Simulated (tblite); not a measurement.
Input of a run (GFN2-xTB geometry optimisation, gas phase (tblite 0.8.0)), started from a force field or distance geometry:
```
{"job": {"kind": "relax", "xc": "GFN2-xTB", "basis": "xTB"}, "charge": 0, "multiplicity": 2}
C     -0.372100     2.186900    -0.125700
C     -0.428200     0.724600    -0.374400
C     -1.608200     0.015800     0.254400
C     -1.128600    -1.346900     0.698700
C      0.176700    -1.459100    -0.083600
C      0.689100    -0.069500     0.236200
C      2.048300     0.150600    -0.323100
F      2.930700    -0.681200     0.394300
H      0.584000     2.660300    -0.417300
H     -1.190000     2.739100    -0.653900
H     -0.502000     0.552900    -1.476800
H     -2.024900     0.599800     1.122200
H     -2.425500    -0.133700    -0.486200
H     -1.810700    -2.166400     0.480900
H     -0.832500    -1.265300     1.783600
H      0.821800    -2.265600     0.265300
H     -0.067900    -1.494200    -1.182400
H      0.630900     0.063200     1.348200
H      2.332200     1.213600    -0.083500
H      2.171700    -0.014300    -1.379900
```

Output (eV, eV/Å):
```
step      E/eV     max force
  0    -700.33904    2.632
  1    -700.64190    1.327
  2    -700.75537    0.703
  3    -700.85072    0.690
  4    -700.91581    0.377
  5    -700.94423    0.440
  6    -700.97101    0.390
  7    -700.99186    0.304
  8    -701.00700    0.271
  9    -701.02110    0.267
 10    -701.03834    0.300
 11    -701.05805    0.311
 12    -701.07631    0.332
 13    -701.09129    0.332
 14    -701.10664    0.302
 15    -701.12415    0.349
 16    -701.14036    0.316
 17    -701.15359    0.267
 18    -701.16502    0.244
 19    -701.17620    0.259
 20    -701.18652    0.244
 21    -701.19412    0.208
 22    -701.19917    0.176
 23    -701.20381    0.146
 24    -701.20887    0.170
 25    -701.21348    0.147
 26    -701.21728    0.124
 27    -701.22057    0.149
 28    -701.22353    0.135
 29    -701.22609    0.124
 30    -701.22824    0.127
 31    -701.23029    0.141
 32    -701.23273    0.134
 33    -701.23529    0.106
 34    -701.23753    0.102
 35    -701.23930    0.094
 36    -701.24068    0.094
 37    -701.24184    0.067
 38    -701.24277    0.066
 39    -701.24339    0.043
 40    -701.24373    0.036
 41    -701.24395    0.037
 42    -701.24414    0.031
 43    -701.24431    0.026
 44    -701.24443    0.025
 45    -701.24454    0.028
 46    -701.24466    0.029
 47    -701.24480    0.029
 48    -701.24492    0.023
 49    -701.24503    0.023
 50    -701.24514    0.024
 51    -701.24525    0.024
 52    -701.24537    0.027
 53    -701.24549    0.025
 54    -701.24561    0.024
 55    -701.24574    0.029
 56    -701.24591    0.036
 57    -701.24616    0.042
 58    -701.24655    0.050
 59    -701.24713    0.061
 60    -701.24787    0.073
 61    -701.24866    0.071
 62    -701.24957    0.074
 63    -701.25091    0.085
 64    -701.25258    0.097
 65    -701.25420    0.106
 66    -701.25367    0.281
 67    -701.25020    0.559
 68    -701.25543    0.247
 69    -701.25697    0.096
 70    -701.25766    0.095
 71    -701.25960    0.102
 72    -701.26125    0.060
 73    -701.26171    0.204
 74    -701.26274    0.079
 75    -701.26340    0.065
 76    -701.26454    0.158
 77    -701.26515    0.044
 78    -701.26568    0.044
 79    -701.26662    0.104
 80    -701.26731    0.069
 81    -701.26846    0.069
 82    -701.26946    0.199
 83    -701.27111    0.167
 84    -701.27255    0.101
 85    -701.27230    0.344
 86    -701.27479    0.103
 87    -701.27602    0.069
 88    -701.27876    0.172
 89    -701.27994    0.068
 90    -701.28165    0.069
 91    -701.28416    0.180
 92    -701.28559    0.124
 93    -701.28688    0.091
 94    -701.28823    0.184
 95    -701.28966    0.090
 96    -701.29070    0.072
 97    -701.29221    0.075
 98    -701.29297    0.100
 99    -701.29424    0.076
100    -701.29518    0.106
101    -701.29551    0.086
102    -701.29610    0.053
103    -701.29643    0.077
104    -701.29702    0.093
105    -701.29740    0.063
106    -701.29763    0.034
107    -701.29781    0.028
108    -701.29800    0.042
109    -701.29821    0.044
110    -701.29834    0.030
111    -701.29841    0.017
112    -701.29845    0.018
113    -701.29850    0.019
114    -701.29858    0.024
115    -701.29867    0.027
116    -701.29876    0.026
117    -701.29883    0.027
118    -701.29889    0.023
119    -701.29893    0.016
120    -701.29896    0.013
121    -701.29899    0.017
122    -701.29902    0.018
123    -701.29904    0.016
124    -701.29906    0.013
125    -701.29907    0.009
```

Task: Summarise the run.

Result: The energy falls by 92.6 kJ/mol over 125 L-BFGS steps, the largest force on an atom goes from 2.63 to 0.009 eV/Å, and the atoms move by 0.508 Å rms after alignment. Among the bonds, C2–C6 and C1–H10 change most and about equally (-0.048 to +0.047 Å). Bonds longer at the end by more than 0.005 Å: 6 of 20; shorter: 11. Among the angles that change most is H9–C1–H10, from 107.2° to 118.3°. Among the dihedrals that turn most is H9–C1–C2–C6, from 54° to -55°. The energy rose by more than 1e-5 eV at steps 66, 67 and 85. The first step brought 32 % of the lowering.

Task: What are the final bond lengths?

Result: C1–C2 1.465 Å, C2–C3 1.558 Å, C3–C4 1.538 Å, C4–C5 1.528 Å, C5–C6 1.526 Å, C6–C7 1.519 Å, C7–F8 1.376 Å, C2–C6 1.548 Å, C1–H9 1.074 Å, C1–H10 1.072 Å, C2–H11 1.094 Å, C3–H12 1.090 Å, C3–H13 1.089 Å, C4–H14 1.089 Å, C4–H15 1.090 Å, C5–H16 1.089 Å, C5–H17 1.092 Å, C6–H18 1.094 Å, C7–H19 1.095 Å, C7–H20 1.095 Å. Numbering counts from 1 in the input's order; the species is `[CH2][C@@H]1CCC[C@H]1CF` [radical].

Hardware: Intel Xeon at 2.50 GHz, one thread (shared host). Cost: 3.2 s wall, 2.4 s CPU.

Its lowest GFN2-xTB frequency is 4 cm⁻¹, too small to tell a flat minimum from a shallow saddle.

One conformer stands for the species.

All values are computed, not measured.
